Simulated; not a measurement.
Relaxation path of TiH3(CH3) (start shape: square planar, trans C/H, H/H). Level of theory: PBE/def2-TZVP, restricted.

```xyz
8

Ti     0.0000     1.1285     0.0000
H      2.0130     1.1285     0.0000
H      0.0000     3.1415     0.0000
H     -2.0130     1.1285     0.0000
C      0.0000    -1.3588     0.0000
H      0.0000    -1.7227     1.0275
H     -0.8898    -1.7227    -0.5137
H      0.8898    -1.7227    -0.5137
```
Charge 0, spin multiplicity 1.

Energy above the end point at the optimiser's evaluations (trial steps that it rejected included):

```
evaluation | kcal/mol
        1 | ############################## 97.05
        3 | ################## 57.57
        4 | ############## 45.34
        6 | ######## 24.62
        8 | #### 12.45
        9 | ## 7.79
       11 |  1.48
       12 |  0.70
       14 |  0.66
       16 |  0.65
       17 |  0.64
       19 |  0.69
       21 |  0.44
       22 |  0.39
       24 |  0.07
       25 |  0.31
       27 |  0.03
       29 |  0.00
       30 |  0.00
       32 |  0.00
```

Distances along the way (Å):

| evaluation | Ti1–C5 | Ti1–H4 | Ti1–H3 |
|---|---|---|---|
| 1 | 2.49 | 2.01 | 2.01 |
| 7 | 2.12 | 1.70 | 1.72 |
| 13 | 2.04 | 1.72 | 1.72 |
| 19 | 2.03 | 1.73 | 1.72 |
| 25 | 2.03 | 1.72 | 1.72 |
| 32 | 2.03 | 1.72 | 1.72 |

Outcome: the intended bonds are there, in a shape that is tetrahedral; minimum (C3v).
